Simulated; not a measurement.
Results of a calculation; reference values are marked as such.
Ionisation ladder of plutonium, from Pu88+ to Pu93+. Each ion is in the ground configuration listed by NIST, and IE = E(next ion) - E(this ion), with E = 0 for the bare nucleus. Level of theory: scalar-relativistic Kohn-Sham, PBE, spin-unpolarised, spherical densities, point nucleus (a radial shooting solver on a logarithmic mesh with Libxc functionals).

| species | configuration | IE, Delta-SCF (eV) | -e(HOMO) (eV) | HOMO | <r> HOMO (bohr) | IE, NIST (eV) | kind | error (eV) |
|---|---|---|---|---|---|---|---|---|
| Pu88+ | [He] 2s2 2p2 | 29493 | 29272 | 2p | 0.0501 | 32800 | theory | -3307.3 |
| Pu89+ | [He] 2s2 2p1 | 29959 | 29738 | 2p | 0.0498 | 33400 | theory | -3440.8 |
| Pu90+ | [He] 2s2 | 34333 | 34131 | 2s | 0.0536 | 34100 | theory | +233.2 |
| Pu91+ | [He] 2s1 | 34750 | 34550 | 2s | 0.0534 | 34626 | theory | +124.2 |
| Pu92+ | [He] | 137348 | 136456 | 1s | 0.0131 | 136305 | theory | +1042.9 |
| Pu93+ | 1s1 | 139013 | 138227 | 1s | 0.0131 | 138640 | theory | +373.0 |

Reference values: NIST Atomic Spectra Database (exp. = measured, semi-emp. = semi-empirical, theory = theoretical value adopted there). Errors are taken from the NIST values before rounding. The ionisation energy per charge of the ion left behind rises most, in proportion, at Pu92+ ([He]), from 377.72 to 1476.9 eV. Spin polarisation and multiplet splitting are left out, so open shells lie too high by an amount that depends on their filling. Spin-orbit splitting is averaged out at the scalar-relativistic level. Nuclear size, the Breit interaction and QED, all absent here, shift the 1s and 2s values of heavy ions.

Beside tabulated values, note that spin-unpolarised runs miss the spin-polarisation part of the exchange energy of open shells, and scalar-relativistic runs lack spin-orbit coupling.

Timing: 6 timed runs behind this took 0.03 to 0.07 s of wall time each (median 0.04 s), on one thread (processor not recorded).
